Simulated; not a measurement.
## CH7BeGaS: where a starting geometry ends

The starting geometry of this gas-phase singlet was optimised with GFN2-xTB.

```xyz
11

C     0.5276    0.1067   -0.6856
Be   -2.4828   -0.6967    0.7470
Ga   -0.6758    1.1161    0.5730
S    -2.8771    1.2830    0.1021
H    -2.6758   -1.5951   -0.1757
H    -1.9359   -0.7709    1.9494
H    -2.7809    1.0618   -1.2048
H    -0.3078    1.9791    1.8168
H     1.0723    0.7721   -1.3626
H     1.2662   -0.4858   -0.1409
H    -0.0786   -0.5792   -1.2880
```

Q: Predict what becomes of its bonds when it is optimised with PBE-D3(BJ)/def2-SVP.

A: A new bond forms, giving a structure with H6 bridging Be2 and Ga3, given below by its coordinates. Distances that change by over a tenth: Be2–H6 (1.32 → 1.49 Å). Contacts that close: Ga3–H6 (2.65 → 1.76 Å).

The energy falls by 0.93 eV over 19 steps:

```tsv
step	E − E(last) (eV)
1	0.931
3	0.347
5	0.083
7	0.034
9	0.009
11	0.002
13	0.000
15	0.000
17	0.000
19	0.000
```

Final geometry (Å):

```yaml
atoms:
  - { symbol: C, position_ang: [0.6332, 0.2061, -0.6600] }
  - { symbol: Be, position_ang: [-2.7222, -0.6075, 0.6761] }
  - { symbol: Ga, position_ang: [-0.6186, 0.7635, 0.7594] }
  - { symbol: S, position_ang: [-2.8027, 1.3375, -0.1557] }
  - { symbol: H, position_ang: [-3.5403, -1.6761, 0.5621] }
  - { symbol: H, position_ang: [-1.4146, -0.6806, 1.3767] }
  - { symbol: H, position_ang: [-2.6815, 0.8471, -1.4237] }
  - { symbol: H, position_ang: [-0.4555, 1.7001, 2.0050] }
  - { symbol: H, position_ang: [0.9848, 1.0925, -1.2245] }
  - { symbol: H, position_ang: [1.5169, -0.2949, -0.2168] }
  - { symbol: H, position_ang: [0.1519, -0.4966, -1.3679] }
```

Frequencies at the end are all real (lowest 79 cm⁻¹). Run with an electronic-structure code, 22 s on 2 threads of Intel(R) Xeon(R) 6975P-C (Granite Rapids) (shared host).
